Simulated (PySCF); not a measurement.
Lowest singlet excitation (eV) of eight silicon and germanium compounds: TDA-PBE beside TDA-B3LYP, computed with PySCF for isolated molecules in the bases named; differences from unrounded values. The eight are the first of their class met in an unordered collection, after screening for sound electronic states; none was chosen by its value. Each molecule has one DFT geometry for both levels.

```tsv
molecule	basis	TDA-B3LYP	TDA-PBE	difference
C4H7FSi, SMILES F[C@]1([SiH3])C=CC1	def2-SVPD	6.11	5.50	-0.61
C₃H₁₀O₂Si, SMILES CCO[Si@@H](C)O	def2-SVPD	6.91	6.11	-0.81
CH₇ClOSi₂, SMILES C[SiH2][Si@H](Cl)O	def2-SVPD	6.31	5.80	-0.51
trichloro(chlorosilyl)silane (Cl₄H₂Si₂), SMILES Cl[SiH2][Si](Cl)(Cl)Cl	def2-SVPD	6.07	5.60	-0.48
C2H12OSi3, SMILES [SiH3][SiH2][SiH2]OCC	def2-SVPD	5.82	5.23	-0.59
C2H8FNSi2, SMILES C=C[SiH2][Si@H](N)F	def2-SVPD	6.07	5.09	-0.98
C3H4F2Si, SMILES [SiH3]C(C#C)(F)F	def2-SVPD	5.91	5.74	-0.17
C₂H₆OSi₂, SMILES O[Si@@H]1C=C[SiH2]1	def2-SVPD	5.00	4.44	-0.56
```

TDA-PBE lies below TDA-B3LYP in 8 and above it in 0 of the eight; the mean signed difference is -0.59 and the largest -0.98 eV.
